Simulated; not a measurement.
`N#C[SiH2][SiH2]Cl` + `C[SiH2]Cl` → `Cl[SiH2]C[SiH2]Cl` + `N#C[SiH3]` at 298.15 K and 1 bar (formal exchange of groups at the Si–Si bond).

Gas-phase electronic energies from the program, PBE0-D4/def2-TZVP geometries. CCSD(T)/CBS is the MP2 limit (def2-TZVPP, def2-QZVPP) plus CCSD(T) − MP2 in def2-TZVPP, frozen cores. This one scheme is used for every species. Each species was taken in one conformer, which may not be the lowest.

```csv
species,CCSD(T)/CBS energy (Eh),H − E (kJ/mol),S (J/(mol·K))
`N#C[SiH2][SiH2]Cl`,-1133.12837,139.3,371.8
`C[SiH2]Cl`,-789.97638,160.6,298.1
`Cl[SiH2]C[SiH2]Cl`,-1539.49372,194.5,386.5
`N#C[SiH3]`,-383.61554,100.1,264.7
```

H − E and S are ideal-gas, rigid-rotor, harmonic terms from PBE0-D4/def2-TZVP, for one conformer and one mirror image of each species. 1 Eh = 2625.50 kJ/mol, R = 8.31446 J/(mol·K).

Question: By hand: ΔE, ΔH, ΔS and ΔG.

Answer: ΔE = (-1539.49372) + (-383.61554) − (-1133.12837) − (-789.97638) = -0.00451 Eh = -11.8 kJ/mol. Δ(H − E) = 194.5 + 100.1 − 139.3 − 160.6 = -5.3, so ΔH = -17.1 kJ/mol. ΔS = 386.5 + 264.7 − 371.8 − 298.1 = -18.7 J/(mol·K). ΔG = -17.1 − 298.15 × (-18.7)/1000 = -11.5 kJ/mol.

Question: By hand: the equilibrium constant, and the temperature at which ΔG would vanish if ΔH and ΔS stayed fixed.

Answer: log₁₀ K = −ΔG/(RT ln 10) = 2.0. ΔG = 0 at ΔH/ΔS = 914 K, though so small a ΔS makes that figure unsure.

ΔH outweighs TΔS. A doubt of 5 kJ/mol in ΔE shifts log₁₀ K by 0.9 here. Other conformers and mirror images would add mixing entropy, several J/(mol·K) or more a flexible species. Modes under 60 cm⁻¹, often nearly free rotors, make the harmonic entropy too high. These are equilibria of isolated gas molecules and say nothing of rates. Largest T1 diagnostic: 0.013 (customary marks: 0.02 for closed shells, 0.045 for open ones).

Wall times of runs on species here (6 to 11 atoms): PBE0-D4/def2-TZVPP single point (4 runs), 0.65 to 13 s each on 2 to 4 threads; PBE0-D4/def2-TZVP vibrational analysis (4 runs), 17 s to 1.8 min each on 2 to 4 threads, plus one NVIDIA H100 GPU for one of the runs. The processor was Arm Neoverse V2 (where recorded). Some hosts and some GPUs were shared, so the times are rough. The program was a development build.
